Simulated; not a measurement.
Results of a calculation; reference values are marked as such.
Q: All-electron atom: Po in [Xe] 4f14 5d9.75 6s2 6p4 7s0.25 (fractional occupations, a model configuration). Level of theory: Dirac Kohn-Sham, exchange-only PBE, spin-unpolarised, spherical densities, finite nucleus; open shells are shared between the two j in proportion to 2j + 1; Fermi nuclear charge, rms radius 5.5628 fm (a radial shooting solver on a logarithmic mesh with Libxc functionals). Some entries of the table are withheld. Estimate them.

orbital     occ.  eigenvalue (hartree)  r(max) (bohr)  <r^2> (bohr^2)
1s1/2          2             -3419.083       0.009480       0.0003357
2s1/2          2             -616.6146        0.05549        0.005020
2p1/2          2             -593.0242        0.04041        0.003517
2p3/2          4             -502.7599        0.04836        0.004694
3s1/2          2             -149.6638         0.1562         0.03249
3p1/2          2             -138.9198         0.1453             (1)
3p3/2          4             -118.6407         0.1612             (2)
3d3/2          4             -100.9783         0.1249         0.02715
3d5/2          6             -96.69495         0.1293         0.02885
4s1/2          2             -34.83024         0.3501          0.1547
4p1/2          2             -30.12405         0.3472          0.1563
4p3/2          4             -25.09237         0.3793          0.1867
4d3/2          4                   (3)         0.3696          0.1921
4d5/2          6                   (4)         0.3793          0.2025
4f5/2          6              -6.50831         0.3324          0.2162
5s1/2          2              -6.33598         0.7540          0.7343
4f7/2          8              -6.28861         0.3368          0.2223
5p1/2          2              -4.67572         0.7867          0.8303
5p3/2          4              -3.67538         0.8618           1.008
5d3/2        3.9              -1.32930         0.9805           1.519
5d5/2       5.85              -1.20170          1.009           1.628
6s1/2          2              -0.63504          1.780             (5)
6p1/2    1.33333              -0.28295          2.072           7.248
6p3/2    2.66667              -0.18988          2.361           9.948
7s1/2       0.25              -0.03672          6.031           65.06

A: 
(1) 3p1/2 <r^2> (bohr^2): 0.02944
(2) 3p3/2 <r^2> (bohr^2): 0.03573
(3) 4d3/2 eigenvalue (hartree): -17.42290
(4) 4d5/2 eigenvalue (hartree): -16.48390
(5) 6s1/2 <r^2> (bohr^2): 4.699

The run behind this took 0.18 s of wall time on one thread (processor not recorded).
